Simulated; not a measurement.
Reactions of chlorotrimethylsilane.

Gas-phase electronic energies from the program, PBE0-D4/def2-TZVP geometries. CBS: MP2 limit from def2 TZ/QZ plus the TZ coupled-cluster correction, frozen cores. This one scheme is used for every species. Functionals use def2-TZVPP. For Ge, Se outer-core shells are correlated without core-valence functions, which leaves a few kJ/mol of doubt a bond. Scalar relativity is left out up to krypton. Each species was taken in one conformer, which may not be the lowest.

```csv
reaction,revPBE-D4 (kcal/mol),B97M-V (kcal/mol),ωB97M-V (kcal/mol),CCSD(T)/CBS(def2) (kcal/mol)
`C[Si](C)(C)Cl` + `CC(C)(C)[N]([GeH3])[Si](C)(C)C` → `C[Si](C)(C)[N]([GeH3])[Si](C)(C)C` + `CC(C)(C)Cl`,1.9,1.7,1.6,1.0
`C[Si](C)(C)Cl` + `Cl[Si](Cl)(Cl)[SeH]` → `C[Si](C)(C)[Se][Si](Cl)(Cl)Cl` + HCl,4.6,8.6,7.0,5.6
`C[Si](C)(C)Cl` + H₂ → `C[SiH](C)C` + HCl,24.1,23.4,23.7,23.4
`C[Si](C)(C)Cl` → `CC(C)[SiH2]Cl`,26.2,28.7,27.7,26.7
`C[Si](C)(C)Cl` + `C=C[Si](F)(F)Cl` → `C[Si](C)(Cl)/C=C\[Si](F)(F)Cl` + CH₄,-1.4,0.3,0.8,0.9
`C[Si](C)(C)Cl` + `C#N` → `C[Si](C)(Cl)C#N` + CH₄,-10.8,-12.2,-10.7,-10.7
`C[Si](C)(C)Cl` + `N#CCCC#N` → `C[Si](C)(Cl)C#N` + `CCCC#N`,-3.0,-3.8,-3.8,-4.6
`C[Si](C)(C)Cl` + HCl → `C[Si](C)(Cl)Cl` + CH₄,-25.4,-27.4,-26.0,-25.6
`C[Si](C)(C)Cl` + `NN` → `C[Si](C)(C)NN` + HCl,15.4,16.6,15.8,15.6
`C[Si](C)(C)Cl` + PH₃ → `C[Si](C)(P)Cl` + CH₄,-7.4,-6.2,-4.3,-5.3
```

Largest T1 diagnostic: 0.014, for `C#N`.

Wall times of runs on species here (2 to 31 atoms): revPBE-D4/def2-TZVPP single point (22 runs), 0.1 to 46 s each on 2 to 11 threads, plus one NVIDIA H100 GPU for 4 of the runs; PBE0-D4/def2-TZVP vibrational analysis (17 runs), 0.15 s to 4.7 min each on 2 to 4 threads. They ran on various AMD EPYC, Arm Neoverse and Intel Xeon processors (where recorded). Some hosts and some GPUs were shared, so the times are rough. The program was a development build.
